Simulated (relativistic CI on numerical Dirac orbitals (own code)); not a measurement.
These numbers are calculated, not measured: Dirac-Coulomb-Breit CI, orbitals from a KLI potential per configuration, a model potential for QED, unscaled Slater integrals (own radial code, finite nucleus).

Configuration list (outside the closed core [Ar] 3d10): 4s2.4p5, 4s2.4p4.4d, 4s.4p6, 4s2.4p4.4f, 4s.4p5.4d, 4s.4p5.4f, 4s2.4p3.4d.4f, 4s.4p4.4d2, 4p6.4d, 4p6.4f, 4s2.4p4.5s, 4s.4p4.4f2, 4s2.4p3.4f.5s, 4s2.4p4.5p, 4p5.4d.4f, 4s.4p4.4d.5s, 4p6.5s, 4s2.4p4.5d, 4s.4p5.5s, 4s2.4p4.5f, 4s2.4p4.5g, 4s.4p5.5p, 4s2.4p4.6s, 4p5.4f.5s, 4s.4p5.5d, 4s2.4p4.6p, 4s.4p4.5s2, 4s2.4p3.4d2, 4s2.4p2.4d3, 4s2.4p2.4d2.4f, 4s.4p3.4d3, 4s.4p3.4d2.4f, 4s2.4p2.4d2.5s, 4p5.4d2, 4p4.4d3, 4p4.4d2.4f, 4p4.4d2.5s, 4s2.4p3.5s2, 4s2.4p2.4d.5s2, 4s2.4p2.4f.5s2, 4s.4p3.4d.5s2, 4s.4p3.4f.5s2, 4p5.4d.5s, 4p4.4d.4f.5s, 4p4.4d.5s2. Double excitations out of closed p, d and f shells are left out; levels of such configurations are missing from the list, as are those of other unlisted configurations, and high levels can miss mixing partners. These lack a partner that the ground configuration has and come out too high: 4s2.4p4.5p, 4s2.4p4.5d, 4s.4p5.5s, 4s2.4p4.5f, 4s2.4p4.5g.

At this charge energies of transitions that change n are usually good to better than 1 %, and those within a shell (Δn = 0) to a few per cent.

Outline of the computed level scheme of Cn LXXVIII. Lowest level of each configuration: 4s2.4p5 2P°_3/2 at 0.000 eV; 4s2.4p4.4d 2D_3/2 at 293.535 eV; 4s2.4p3.4d2 4F°_3/2 at 599.157 eV; 4s2.4p4.4f 2F°_5/2 at 813.258 eV; 4s2.4p2.4d3 4F_3/2 at 914.823 eV.

Some strong electric-dipole decays among the lowest 45 levels: 4s2.4p4.4f 2G°_9/2 → 4s2.4p4.4d 2F_7/2 (6.4e+12 s⁻¹); 4s2.4p4.4d 2D_5/2 → 4s2.4p5 2P°_3/2 (4.9e+12 s⁻¹); 4s2.4p4.4f 4F°_7/2 → 4s2.4p4.4d 4D_5/2 (4.2e+12 s⁻¹); 4s2.4p4.4f 2F°_5/2 → 4s2.4p4.4d 2D_3/2 (4.0e+12 s⁻¹); 4s2.4p4.4d 2P_3/2 → 4s2.4p5 2P°_3/2 (3.4e+12 s⁻¹); 4s2.4p4.4f 2F°_5/2 → 4s2.4p4.4d 2D_3/2 (2.4e+12 s⁻¹); 4s2.4p4.4f 2D°_3/2 → 4s2.4p4.4d 4P_1/2 (2.0e+12 s⁻¹); 4s2.4p3.4d2 2P°_3/2 → 4s2.4p4.4d 2D_3/2 (2.0e+12 s⁻¹).

LS names give the leading component of a level, which can be under half, so a name can repeat, a term be missing and a line seem to break the LS rules.

Time and hardware: the calculation behind this took 24 s on one thread of Intel Xeon Platinum 8259CL (Skylake/Cascade Lake). The host was shared with other jobs.
